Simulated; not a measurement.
Consider the substitution at a C–Se bond: `C[Se][SiH2]O` + `[O]=[W](=[O])([OH])[F]` → `C[O][W](=[O])(=[O])[F]` + `O[SiH2][SeH]`.

Computed with an electronic-structure code on PBE0-D4/def2-TZVP structures; ΔE is electronic, products minus reactants. CBS: MP2 limit from def2 TZ/QZ plus the TZ coupled-cluster correction, frozen cores. DFT in def2-TZVPP. B3LYP here is the variant with VWN-RPA as its local correlation; programs differ in this. def2 core potentials past Kr. For Se, W outer-core shells are correlated without core-valence functions, which leaves a few kJ/mol of doubt a bond. Scalar relativity is left out up to krypton. One conformer a species, not always the lowest.

(1) Is it downhill or uphill in electronic energy at CCSD(T)/CBS, and by how much? (An estimate is asked.)

(2) What do these levels give: B3LYP-D4, ωB97X-V, ωB97M-V, PBE0, MP2/def2-TZVPP, SCS-MP2/def2-TZVPP, CCSD/def2-TZVPP, CCSD(T)/def2-TZVPP, MP2/def2-QZVPP, SCS-MP2/def2-QZVPP, MP2/CBS(def2), CCSD/CBS(def2)? (An estimate is asked.)

Largest T1 diagnostic among the species: 0.023, so the coupled-cluster value is less sure than usual.

## Answers

(1) The calculation gave: Uphill: ΔE = +0.35 eV.

(2) The calculation gave: B3LYP-D4 0.28, ωB97X-V 0.30, ωB97M-V 0.34, PBE0 0.32, MP2/def2-TZVPP 0.38, SCS-MP2/def2-TZVPP 0.33, CCSD/def2-TZVPP 0.31, CCSD(T)/def2-TZVPP 0.32, MP2/def2-QZVPP 0.40, SCS-MP2/def2-QZVPP 0.35, MP2/CBS(def2) 0.41, CCSD/CBS(def2) 0.34 eV.

In def2-TZVPP, CCSD(T) changes the Hartree–Fock value by +0.13 eV (the triples alone add +0.01 eV) and MP2 changes it by +0.19 eV.

Wall-clock times of runs on species here (6 to 10 atoms): PBE0-D4/def2-TZVPP single point (4 runs), 1.5 to 3.3 s each; B97M-V/def2-TZVPP single point (3 runs), 4.6 to 12 s each; MP2/def2-QZVPP single point (4 runs), 7 to 20 s each; CCSD(T)/def2-TZVPP single point (4 runs), 59 s to 7.4 min each. They ran on 2 to 4 threads of Arm Neoverse V1 or Arm Neoverse V2. The hosts were shared, and the program was a development build.
